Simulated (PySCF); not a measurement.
Intended: H6Cl2N2Si2 (SMILES N[SiH2]N[SiH](Cl)Cl), singlet, geometry from GFN2-xTB, CASSCF(2,3)/STO-3G run with PySCF.

Input for PySCF:
```python
from pyscf import gto, scf, mcscf
import numpy

mol = gto.M(
    atom='''
Si    0.870369    0.323116    0.443882
Cl    1.422960   -1.605590    0.394121
Cl    2.019993    1.419299   -0.797277
N    -0.737541    0.455174   -0.127869
Si   -2.172612   -0.375905    0.418412
N    -3.341803    0.073328   -0.760763
H     1.065300    0.802652    1.804347
H    -0.937572    1.270078   -0.686203
H    -1.807887   -1.788936    0.529810
H    -2.649170    0.162987    1.692158
H    -3.114921   -0.047068   -1.735939
H    -4.299134   -0.193246   -0.602212
''',
    basis='sto-3g',
    charge=0,
    spin=0,
    verbose=4,
)

mf = scf.RHF(mol)
mf.kernel()
mc = mcscf.CASSCF(mf, 3, 3)
mc.fix_spin_(ss=0.0)
mc.kernel()
occ = numpy.linalg.eigvalsh(mc.fcisolver.make_rdm1(mc.ci, mc.ncas, mc.nelecas))[::-1]
ss = mc.fcisolver.spin_square(mc.ci, mc.ncas, mc.nelecas)[0]
print('natural occupations', occ.round(4), ' <S^2>', round(ss, 4))
```

The log (banner, timings and long lists left out):

```
******** <class 'pyscf.scf.hf.RHF'> ********
method = RHF
initial guess = minao
damping factor = 0
level_shift factor = 0
DIIS = <class 'pyscf.scf.diis.CDIIS'>
diis_start_cycle = 1
diis_space = 8
diis_damp = 0
SCF conv_tol = 1e-09
SCF conv_tol_grad = None
SCF max_cycles = 50
direct_scf = True
direct_scf_tol = 1e-13
Set gradient conv threshold to 3.16228e-05
Initial guess from minao.
init E= -1591.37951722348
  HOMO = -0.309750067321023  LUMO = 0.137214444270019  gap/eV = 12.16252
cycle= 1 E= -1591.41206135538  delta_E= -0.0325  |g|= 0.501  |ddm|= 4.15
  HOMO = -0.250190403181348  LUMO = 0.292218094168082  gap/eV = 14.75969
cycle= 2 E= -1591.5068761182  delta_E= -0.0948  |g|= 0.135  |ddm|=    1
  HOMO = -0.32446484904827  LUMO = 0.32297229653099  gap/eV = 17.61766
cycle= 3 E= -1591.51343098618  delta_E= -0.00655  |g|= 0.0276  |ddm|= 0.237
  HOMO = -0.318235062909919  LUMO = 0.327017535244652  gap/eV = 17.55822
cycle= 4 E= -1591.51388163586  delta_E= -0.000451  |g|= 0.00629  |ddm|= 0.0709
  HOMO = -0.320496470528553  LUMO = 0.32513422327865  gap/eV = 17.56851
cycle= 5 E= -1591.51390727586  delta_E= -2.56e-05  |g|= 0.0013  |ddm|= 0.0184
  HOMO = -0.320718207454034  LUMO = 0.324982462423638  gap/eV = 17.57041
cycle= 6 E= -1591.51390857696  delta_E= -1.3e-06  |g|= 0.00029  |ddm|= 0.00437
  HOMO = -0.320655583599186  LUMO = 0.325037494974714  gap/eV = 17.57020
cycle= 7 E= -1591.51390863798  delta_E= -6.1e-08  |g|= 5.61e-05  |ddm|= 0.000992
  HOMO = -0.320664044298047  LUMO = 0.325031588360746  gap/eV = 17.57027
cycle= 8 E= -1591.5139086407  delta_E= -2.72e-09  |g|= 1.39e-05  |ddm|= 0.00021
  HOMO = -0.320664387466231  LUMO = 0.325031126511589  gap/eV = 17.57027
cycle= 9 E= -1591.51390864087  delta_E= -1.74e-10  |g|= 2.01e-06  |ddm|= 5.86e-05
  HOMO = -0.320664327864203  LUMO = 0.325031299679746  gap/eV = 17.57027
Extra cycle  E= -1591.51390864088  delta_E= -5.46e-12  |g|= 8.58e-07  |ddm|= 4.88e-06
converged SCF energy = -1591.51390864088
Traceback (most recent call last):
  File "input.py", line 29, in <module>
  File "site-packages/pyscf/mcscf/mc1step.py", line 870, in kernel
  File "site-packages/pyscf/mcscf/casci.py", line 875, in check_sanity
  File "site-packages/pyscf/mcscf/casci.py", line 825, in ncore
AssertionError
```

Why isn't this the intended calculation, and what should change?

The active electrons leave an odd number for the core. The run stops with an error: `AssertionError`. Mend: 2 active electrons.
```diff
 mf.kernel()
-mc = mcscf.CASSCF(mf, 3, 3)
+mc = mcscf.CASSCF(mf, 3, 2)
 mc.fix_spin_(ss=0.0)
```
The mended run converges to -1591.52142 Eh.
